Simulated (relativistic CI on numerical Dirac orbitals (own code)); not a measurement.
Method of calculation: Dirac-Coulomb-Breit CI, KLI orbitals optimised for each configuration, model QED (radiative potential, 1s self-energy scaled to tabulated hydrogen-like ionisation energies), unscaled Slater integrals (own radial code, finite nucleus).

The strongest absorption lines from the ground level of an ion, among the configurations computed and to levels below about 8590 eV (vacuum wavelength in nm, gf): 0.18985 (0.47), 0.21687 (0.068), 0.23398 (1.7), 0.23904 (0.15), 0.28304 (0.46), 0.71388 (0.81), 1.7995 (0.54), 3.4722 (0.015).

Problem. Which ion is it?
A. Th⁷²⁺
B. Bk⁷⁹⁺
C. Bi⁶⁵⁺
D. Rg⁹³⁺

Solution. B. Bk⁷⁹⁺ has 18 electrons and the ground level 3s²3p⁶ ¹S0; the strongest line goes to 3s²3p⁵4d ¹P°1. The pattern of lines fixes the number of electrons, and along that sequence the line energies rise steadily with the charge (about as its square where n changes within one kind of shell, about linearly where n is kept but much faster in heavy ions where fine structure, which grows about as Z⁴, sets the gap, and irregularly where shells cross), which fixes Z. Configurations outside the model, such as inner-shell arrays, can give stronger lines. At this charge energies of transitions that change n are usually good to better than 1 %, and those within a shell (Δn = 0) to a few per cent.

LS names give the leading component of a level, which can be under half, so a name can repeat, a term be missing and a line seem to break the LS rules.

Cost: the run behind this took 2.5 s (wall time) on one thread of Arm Neoverse N1. The host was shared, so the time is rough.
